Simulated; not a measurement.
Neutral hafnium, 72 electrons, occupied as [Xe] 4f14 5d2 6s2. All-electron calculation, Dirac Kohn-Sham, BLYP, spin-unpolarised, spherical densities, finite nucleus; open shells fill j = l - 1/2 first; Fermi nuclear charge, rms radius 5.347 fm. Program: a radial shooting solver on a logarithmic mesh with Libxc functionals.

Normalised radial functions P(r) = r R(r) (large component), r in bohr:

r,5p3/2,4f5/2,4f7/2
0.0006946,0.0005,0.0000,0.0000
0.0009565,0.0008,0.0000,0.0000
0.001317,0.0015,0.0000,0.0000
0.001814,0.0028,0.0000,0.0000
0.002498,0.0050,0.0000,0.0000
0.00344,0.0089,0.0000,0.0000
0.004738,0.0158,0.0000,0.0000
0.006524,0.0274,0.0000,0.0000
0.009057,0.0469,0.0001,0.0000
0.01247,0.0765,0.0002,0.0001
0.01718,0.1186,0.0005,0.0005
0.02365,0.1704,0.0017,0.0015
0.03257,0.2187,0.0050,0.0045
0.04486,0.2323,0.0142,0.0131
0.06178,0.1660,0.0385,0.0360
0.08508,-0.0080,0.0961,0.0913
0.1172,-0.2337,0.2171,0.2084
0.1613,-0.3307,0.4327,0.4188
0.2222,-0.1148,0.7398,0.7214
0.306,0.3123,1.0560,1.0369
0.4214,0.4909,1.2310,1.2171
0.5803,0.0983,1.1612,1.1572
0.7991,-0.5772,0.8989,0.9045
1.101,-0.9676,0.5785,0.5897
1.528,-0.8432,0.3028,0.3145
2.104,-0.4658,0.1306,0.1393
2.897,-0.1642,0.0442,0.0491
3.99,-0.0341,0.0109,0.0129
5.495,-0.0036,0.0017,0.0022
7.567,-0.0002,0.0002,0.0002
10.42,0.0000,0.0000,0.0000
14.35,0.0000,0.0000,0.0000

5p3/2: eigenvalue -32.922 eV, 3 radial nodes at r = 0.0841, 0.243, 0.609 bohr, <r> = 1.38 bohr, 90 % of the charge inside 2.03 bohr. 4f5/2: eigenvalue -17.215 eV, 0 radial nodes, <r> = 0.671 bohr, 90 % of the charge inside 1.14 bohr. 4f7/2: eigenvalue -15.471 eV, 0 radial nodes, <r> = 0.684 bohr, 90 % of the charge inside 1.16 bohr.

The run behind this needed 0.2 s (wall time) on one thread (processor not recorded).
